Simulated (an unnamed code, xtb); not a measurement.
C5H5BrNP: which of two isomers lies lower

We compare X, `CC1=PC(Br)=NC=C1`, a singlet, with Y, `CC1=NC(Br)=CP=C1`, a singlet. Both are isolated molecules in the gas phase, relaxed with PBE0-D3(BJ)/def2-SVP.

Q: Estimate which is lower in electronic energy at CCSD(T)/def2-SVP + ΔMP2/def2-TZVPP, and by roughly how much.

A: The CCSD(T)/def2-SVP + ΔMP2/def2-TZVPP calculation puts structure Y lower, by 14.9 kJ/mol.

How the difference moves with the method:

```tsv
level	geometry	E(Y) − E(X) (kJ/mol)	departure from the last row (kJ/mol)	job, with rough time for the two
GFN2-xTB	GFN2-xTB	−19.6	−4.7	optimisation
HF/STO-3G	GFN2-xTB	−9.5	+5.4	single point, 0.58 s
r2SCAN-D4/def2-SVP	GFN2-xTB	−11.1	+3.8	single point, 5 s
PBE0-D3(BJ)/def2-SVP	PBE0-D3(BJ)/def2-SVP	−12.6	+2.3	optimisation, 37 s
HF/def2-SVP	PBE0-D3(BJ)/def2-SVP	−20.0	−5.2	part of the CCSD(T) run
MP2/def2-SVP	PBE0-D3(BJ)/def2-SVP	−13.2	+1.6	part of the CCSD(T) run
CCSD(T)/def2-SVP	PBE0-D3(BJ)/def2-SVP	−12.9	+2.0	single point
CCSD(T)/def2-SVP + ΔMP2/def2-TZVPP	PBE0-D3(BJ)/def2-SVP	−14.9		single point, 2.4 min
```

As drawn, both hold the same kinds of bond in the same numbers.

None of the levels shown reverses the order. The largest departure from CCSD(T)/def2-SVP + ΔMP2/def2-TZVPP is that of HF/STO-3G, 5.4 kJ/mol. The last row adds to CCSD(T) the change of the MP2 difference between the two basis sets, here −2.0 kJ/mol.

With thermal terms from frequencies at re-optimised GFN2-xTB minima (ideal gas, soft modes damped towards free rotors, one conformer each, 298.15 K, 1 atm): the zero-point term adds −0.7 kJ/mol; ΔH is −15.6 and ΔG −15.8 kJ/mol.

The correlated steps freeze 20 core orbitals; the filled d shell of Br is correlated, in a basis made for valence electrons. Codes used: unnamed code, xtb 6.7.1; the last row on 4 threads of Arm Neoverse V2 on a shared host.

Wall times with 13 atoms in the input: unnamed code (10 runs), 0.28 to 57 s each. They ran on 4 threads of Arm Neoverse V2. The times give a sense of scale. The machines were shared with other jobs. The unnamed code was a development build.
